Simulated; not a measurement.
All-electron atom: the moscovium ion Mc0.875+ in [Rn] 5f14 6d(3/2: 4, 5/2: 5.125) 7s2 7p3 (fractional occupations, a model configuration). Method: Dirac Kohn-Sham, LDA (Slater exchange, Perdew-Wang correlation), spin-unpolarised, spherical densities, finite nucleus; open shells fill j = l - 1/2 first; Fermi nuclear charge, rms radius 6.1 fm (estimated from 0.836 A^(1/3) + 0.57 fm); computed with a radial shooting solver on a logarithmic mesh with Libxc functionals.

Normalised radial functions P(r) = r R(r) (large component), r in bohr:

```
   r/bohr * 6d5/2 (the largest magnitude, 0.951, reaches the edge; | marks zero)
0.0004373                             *
0.0005132                             *
0.0006022                             *
0.0007067                             *
0.0008293                             *
0.0009732                             *
 0.001142                             *
  0.00134                             *
 0.001573                             *
 0.001846                             *
 0.002166                             *
 0.002542                             *
 0.002983                             *
   0.0035                             *
 0.004108                             *
  0.00482                             *
 0.005657                             *
 0.006638                             *
  0.00779                             *
 0.009142                             *
  0.01073                             *
  0.01259                             |*
  0.01477                             |*
  0.01734                             |*
  0.02034                             | *
  0.02387                             | *
  0.02802                             |  *
  0.03288                             |   *
  0.03858                             |    *
  0.04528                             |     *
  0.05313                             |      *
  0.06235                             |      *
  0.07259                             |      *
  0.08519                             |     *
  0.09997                             |  *
   0.1173                             *
   0.1377                         *   |
   0.1616                     *       |
   0.1896                   *         |
   0.2225                    *        |
   0.2611                        *    |
   0.3064                             | *
   0.3595                             |       *
   0.4219                             |            *
   0.4951                             |             *
    0.581                             |        *
   0.6819                             *
   0.8002                   *         |
    0.939          *                  |
    1.102    *                        |
    1.293  *                          |
    1.518    *                        |
    1.781        *                    |
     2.09              *              |
    2.452                   *         |
    2.878                       *     |
    3.377                          *  |
    3.963                           * |
    4.651                            *|
    5.458                             *
    6.405                             *
    7.516                             *
     8.82                             *
    10.35                             *
```

6d5/2: eigenvalue -27.361 eV, 3 radial nodes at r = 0.117, 0.295, 0.684 bohr, <r> = 1.50 bohr, 90 % of the charge inside 2.21 bohr.

The calculation behind this took 0.23 s (wall time) on one thread (processor not recorded).
